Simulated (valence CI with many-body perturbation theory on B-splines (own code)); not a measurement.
Results of a calculation; reference values are marked as such.
# Fm XI: input, log and results

The program does CI of the valence electrons with many-body perturbation theory for a frozen closed Dirac-Fock core.

Command, and the settings that its task file holds:

```sh
python run_cv.py task.json out
```

```
atom Fm  Z=100  mass_number=257  rms_radius_fm=5.8852
core [Rn]
valence 5f4
avg = 1
basis = L
breit = 1
cap = 40000
capref = 1200
cscale = 1
de = 0.0
dress = 1
eps = 2e-08
extrap = 1
h = 0.27
hh = 1
l2 = 3
lcore = 6
maxit = 60
n2 = 5
natural = 1
nlev = 60
nno = [5, 5, 6, 7, 5, 3, 2]
nroot = 26
nsp = [3, 3, 3, 2, 1, 0, 0]
pt2 = 1
qed = 1
rpa = 1
s1 = 1
s2 = 1
s3 = 1
screen = 1
tol = 2e-05
whole = 1
```

(1) What became of the run, and why?

Results:

(1) It gave no result: the closed core is not stable at this nuclear charge, since an empty shell has fallen to the level of a core shell. The program said: "the closed core is unstable against excitation".

Cost: the calculation behind this lasted 5.4 s of wall time on one thread of Intel Xeon at 2.3 GHz. The host was shared with other jobs, which can slow a run.
